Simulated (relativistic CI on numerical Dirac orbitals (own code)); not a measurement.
Radial parameters of Bh⁴⁹⁺

Calculated at this level of theory: Dirac-Coulomb-Breit CI, separate exchange-only KLI orbitals for each configuration, model QED, unscaled Slater integrals (own radial code, finite nucleus).

Slater integrals F^k, G^k are unscaled and averaged over j, outside the closed core [Ar] 3d10; ζ comes from projecting the Hamiltonian with its Breit term on Σ l·s of the shell.

- 4s2.4p6.4d10.4f12: F^2(4f,4f) = 413330, F^4(4f,4f) = 270310, F^6(4f,4f) = 197970, ζ(4f) = 68378 cm⁻¹; <r>(4f) = 0.2557, <r^2>(4f) = 0.07455 (bohr units).
- 4s2.4p6.4d9.4f13: ζ(4d) = 330360, F^2(4d,4f) = 367370, F^4(4d,4f) = 238320, G^1(4d,4f) = 375400, G^3(4d,4f) = 258630, G^5(4d,4f) = 189910, ζ(4f) = 67998 cm⁻¹; <r>(4d) = 0.2731, <r^2>(4d) = 0.08553, <r>(4f) = 0.2559, <r^2>(4f) = 0.07471 (bohr units).
- 4s2.4p6.4d10.4f11.5s: F^2(4f,4f) = 415690, F^4(4f,4f) = 271950, F^6(4f,4f) = 199200, ζ(4f) = 69264, G^3(4f,5s) = 59540 cm⁻¹; <r>(4f) = 0.2544, <r^2>(4f) = 0.07382, <r>(5s) = 0.4453, <r^2>(5s) = 0.2217 (bohr units).

Averages of the first 10 configurations, taken without configuration mixing, which lowers the lowest level and can move excited configurations by several eV; other configurations of the list can lie among them:

```csv
Configuration,Parity,States,Average energy above the lowest level (eV)
4s2.4p6.4d10.4f12,even,91,29.8
4s2.4p6.4d9.4f13,odd,140,536.2
4s2.4p6.4d10.4f11.5s,odd,728,440.5
4s2.4p6.4d8.4f14,even,45,1046.6
4s2.4p6.4d10.4f10.5s2,even,1001,868.0
4s2.4p6.4d10.4f11.5p,even,2184,689.3
4s2.4p5.4d10.4f13,even,84,1143.3
4s2.4p6.4d10.4f10.5s.5p,odd,12012,1112.3
4s2.4p6.4d9.4f12.5s,even,1820,943.0
4s2.4p4.4d10.4f14,even,15,2257.9
```

Run time: the run behind this took 1.7 s of wall time on one thread (processor not recorded).
